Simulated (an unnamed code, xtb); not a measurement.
One start, two levels: Ge(Me)4 (intended: SMILES [CH3][Ge]([CH3])([CH3])[CH3]), every atom displaced at random, sigma 0.20 A.

```xyz
17

C      0.3253    -1.2085    -1.3646
Ge    -0.2137     0.1315     0.2828
C     -1.9092    -0.0966     0.2894
C      0.9490    -0.1619     1.8709
C      0.4198     1.5215    -0.6158
H      0.0944    -2.1256    -1.2577
H      1.8337    -1.1585    -1.1227
H      0.0891    -1.4663    -2.5459
H     -2.2325     0.8813     0.9375
H     -2.3456    -0.7672     1.0282
H     -2.5478    -0.0412    -0.5833
H      0.7338    -1.2228     1.9960
H      2.0058    -0.4483     1.2380
H      0.3396     0.3791     2.3762
H      1.7545     1.5860    -0.8276
H      0.0479     1.6904    -1.7104
H      0.6560     2.5070     0.0091
```
Charge 0, spin multiplicity 1.

With GFN2-xTB in xtb 6.7.1 the first stationary point (minimum) lies 196.8 kcal/mol below the start; the intended bonds are there; point group Td.

Q: What does PBE0/def2-TZVP, restricted (unnamed code) give from the same start?

A: The same connectivity: the first stationary point (minimum) lies 202.4 kcal/mol below the start; the intended bonds are there; point group Td.
Bond lengths (Å): C1–Ge2 1.961, C1–H6 1.092, C1–H7 1.092, C1–H8 1.092, Ge2–C3 1.961, Ge2–C4 1.961, Ge2–C5 1.961, C3–H9 1.092, C3–H10 1.092, C3–H11 1.092, C4–H12 1.092, C4–H13 1.092, C4–H14 1.092, C5–H15 1.092 (the first ones only); angles (°): Ge2–C1–H6 110.7, Ge2–C1–H7 110.7, Ge2–C1–H8 110.7, H6–C1–H7 108.2, H6–C1–H8 108.2, H7–C1–H8 108.2, C1–Ge2–C3 109.5, C1–Ge2–C4 109.5, C1–Ge2–C5 109.5, C3–Ge2–C4 109.5, C3–Ge2–C5 109.5, C4–Ge2–C5 109.5, Ge2–C3–H9 110.7, Ge2–C3–H10 110.7 (the first ones only).  Bonds are judged by distance (1.2 times the sum of covalent radii, 1.32 for bridging hydrogen, 1.5 where pieces are held stiffly; atoms across a flat four-ring of two O, N, S or halogen bridges, and doubly bridged s-block atoms, are not joined).
